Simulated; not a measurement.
Nd, configuration [Xe] 4f3.5 6s2 6p0.5 (fractional occupations, a model configuration).

All-electron calculation, scalar-relativistic Kohn-Sham, PBEsol, spin-unpolarised, spherical densities, finite nucleus; Fermi nuclear charge, rms radius 4.9123 fm. Program: a radial shooting solver on a logarithmic mesh with Libxc functionals.

Energy parts (eV):
| part | energy |
|---|---|
| total | -261770.96 |
| kinetic | 278557.88 |
| electron-nucleus | -635600.53 |
| Hartree | 101213.94 |
| exchange-correlation | -5942.24 |

Orbitals (lengths in bohr, moments of r in powers of bohr):
orbital  occ.  eigenvalue (eV)      <r>
1s          2        -43382.88  0.02364
2s          2        -7021.250   0.1010
2p          6        -6278.412  0.08881
3s          2        -1526.987   0.2665
3p          6        -1292.677   0.2646
3d         10        -967.2386   0.2418
4s          2        -307.1670   0.6071
4p          6        -230.3375   0.6427
4d         10        -121.0826   0.7056
4f        3.5          -5.6582    1.043
5s          2         -43.5540    1.458
5p          6         -24.7841    1.699
6s          2          -4.3481    4.174
6p        0.5          -1.7202    5.587

The highest occupied level is 6p at -1.720 eV. Summed over all electrons, <r^2> = 97.61 bohr^2, which gives a Langevin (diamagnetic) susceptibility term of -77.3 x 10^-6 cm^3/mol.

Cost: the run behind this needed 0.32 s of wall time on one thread (processor not recorded).
